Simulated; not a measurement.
Co(trop)3 (C21H15CoO6). Charge 0, multiplicity 3. Geometry r2SCAN-D4/def2-SVP; atoms count from 1.

```xyz
43

Co    0.0419   -0.0622    0.0410
O    -0.7401    0.3303    1.7024
C     0.0895    0.4142    2.6820
C    -0.4170    0.6883    3.9724
C     0.2477    0.8035    5.1902
C     1.6114    0.6860    5.4827
C     2.6489    0.4209    4.5830
C     2.6028    0.2142    3.2064
C     1.5042    0.2061    2.3163
O     1.7057   -0.0020    1.0677
H    -1.5048    0.8141    3.9808
H    -0.4010    1.0176    6.0471
H     1.8969    0.8171    6.5309
H     3.6520    0.3672    5.0221
H     3.5529    0.0244    2.6955
O    -1.7045    0.1967   -0.9077
C    -1.9364    1.3714   -1.3346
C    -3.1358    1.6374   -2.0403
C    -3.6246    2.8200   -2.5894
C    -3.0706    4.1040   -2.6015
C    -1.8481    4.4930   -2.0447
C    -0.8928    3.7420   -1.3648
C    -0.8662    2.3662   -1.0269
O     0.1344    1.8904   -0.4037
H    -3.7595    0.7441   -2.1519
H    -4.5973    2.7232   -3.0862
H    -3.6540    4.8852   -3.0982
H    -1.5951    5.5536   -2.1607
H     0.0024    4.2718   -1.0220
O    -0.2171   -1.9946    0.1958
C     0.3147   -2.6397   -0.7759
C     0.2731   -4.0530   -0.7782
C     0.7628   -4.9699   -1.7052
C     1.4370   -4.7496   -2.9107
C     1.7843   -3.5153   -3.4720
C     1.5646   -2.2254   -2.9968
C     0.9343   -1.7883   -1.8101
O     0.8769   -0.5247   -1.5757
H    -0.2332   -4.4553    0.1059
H     0.5907   -6.0212   -1.4463
H     1.7235   -5.6399   -3.4787
H     2.3113   -3.5660   -4.4315
H     1.9343   -1.3957   -3.6084
```

Single mean-field runs in def2-TZVP are fitted with def2-universal-jkfit. At PBE0-D4/def2-TZVP a singlet of charge 0 lies 0.67 eV below the triplet, each at its own geometry.

Problem. Estimate the Mulliken populations of the heavy atoms from the PBE0/def2-TZVP orbitals of the program.

Solution. 
```json
{"atom": "Co1", "charge (e)": "0.49", "spin (α − β)": "1.82", "d electrons": "7.17"}
{"atom": "O2", "charge (e)": "-0.30", "spin (α − β)": "-0.06", "d electrons": "–"}
{"atom": "C3", "charge (e)": "0.32", "spin (α − β)": "0.00", "d electrons": "–"}
{"atom": "C4", "charge (e)": "-0.24", "spin (α − β)": "0.02", "d electrons": "–"}
{"atom": "C5", "charge (e)": "-0.05", "spin (α − β)": "-0.01", "d electrons": "–"}
{"atom": "C6", "charge (e)": "-0.16", "spin (α − β)": "0.02", "d electrons": "–"}
{"atom": "C7", "charge (e)": "-0.05", "spin (α − β)": "-0.01", "d electrons": "–"}
{"atom": "C8", "charge (e)": "-0.24", "spin (α − β)": "0.03", "d electrons": "–"}
{"atom": "C9", "charge (e)": "0.30", "spin (α − β)": "-0.02", "d electrons": "–"}
{"atom": "O10", "charge (e)": "-0.36", "spin (α − β)": "0.07", "d electrons": "–"}
{"atom": "O16", "charge (e)": "-0.35", "spin (α − β)": "0.06", "d electrons": "–"}
{"atom": "C17", "charge (e)": "0.29", "spin (α − β)": "0.00", "d electrons": "–"}
{"atom": "C18", "charge (e)": "-0.26", "spin (α − β)": "0.00", "d electrons": "–"}
{"atom": "C19", "charge (e)": "-0.05", "spin (α − β)": "0.00", "d electrons": "–"}
{"atom": "C20", "charge (e)": "-0.17", "spin (α − β)": "-0.01", "d electrons": "–"}
{"atom": "C21", "charge (e)": "-0.05", "spin (α − β)": "0.00", "d electrons": "–"}
{"atom": "C22", "charge (e)": "-0.26", "spin (α − β)": "0.00", "d electrons": "–"}
{"atom": "C23", "charge (e)": "0.29", "spin (α − β)": "0.00", "d electrons": "–"}
{"atom": "O24", "charge (e)": "-0.35", "spin (α − β)": "0.06", "d electrons": "–"}
{"atom": "O30", "charge (e)": "-0.36", "spin (α − β)": "0.07", "d electrons": "–"}
{"atom": "C31", "charge (e)": "0.30", "spin (α − β)": "-0.02", "d electrons": "–"}
{"atom": "C32", "charge (e)": "-0.24", "spin (α − β)": "0.03", "d electrons": "–"}
{"atom": "C33", "charge (e)": "-0.05", "spin (α − β)": "-0.01", "d electrons": "–"}
{"atom": "C34", "charge (e)": "-0.16", "spin (α − β)": "0.02", "d electrons": "–"}
{"atom": "C35", "charge (e)": "-0.05", "spin (α − β)": "-0.01", "d electrons": "–"}
{"atom": "C36", "charge (e)": "-0.24", "spin (α − β)": "0.02", "d electrons": "–"}
{"atom": "C37", "charge (e)": "0.32", "spin (α − β)": "0.00", "d electrons": "–"}
{"atom": "O38", "charge (e)": "-0.30", "spin (α − β)": "-0.06", "d electrons": "–"}
```
Mulliken values depend strongly on the basis.

Problem. Where does the spin sit?

Solution. Summed by element: Co 1.82, O 0.14, C 0.04, H 0.00, of 2 unpaired in all. Largest on single atoms: Co1 1.82, O10 0.07, O30 0.07.

Problem. And the Mayer bond orders between heavy atoms (over 0.3)?

Solution. Co1–O2 0.64 (1.88 Å); Co1–O10 0.59 (1.96 Å); Co1–O16 0.52 (2.00 Å); Co1–O24 0.51 (2.00 Å); Co1–O30 0.59 (1.96 Å); Co1–O38 0.64 (1.88 Å); O2–C3 1.30 (1.29 Å); C3–C4 1.39 (1.41 Å); C3–C9 1.03 (1.48 Å); C4–C5 1.45 (1.39 Å); C5–C6 1.42 (1.40 Å); C6–C7 1.42 (1.40 Å); C7–C8 1.45 (1.39 Å); C8–C9 1.39 (1.41 Å); C9–O10 1.33 (1.28 Å); O16–C17 1.39 (1.27 Å); C17–C18 1.38 (1.42 Å); C17–C23 1.00 (1.49 Å); C18–C19 1.45 (1.39 Å); C19–C20 1.42 (1.40 Å); C20–C21 1.42 (1.40 Å); C21–C22 1.45 (1.39 Å); C22–C23 1.38 (1.42 Å); C23–O24 1.39 (1.27 Å); O30–C31 1.33 (1.28 Å); C31–C32 1.39 (1.41 Å); C31–C37 1.03 (1.48 Å); C32–C33 1.45 (1.39 Å); C33–C34 1.42 (1.40 Å); C34–C35 1.42 (1.40 Å); C35–C36 1.45 (1.39 Å); C36–C37 1.39 (1.41 Å); C37–O38 1.30 (1.29 Å).
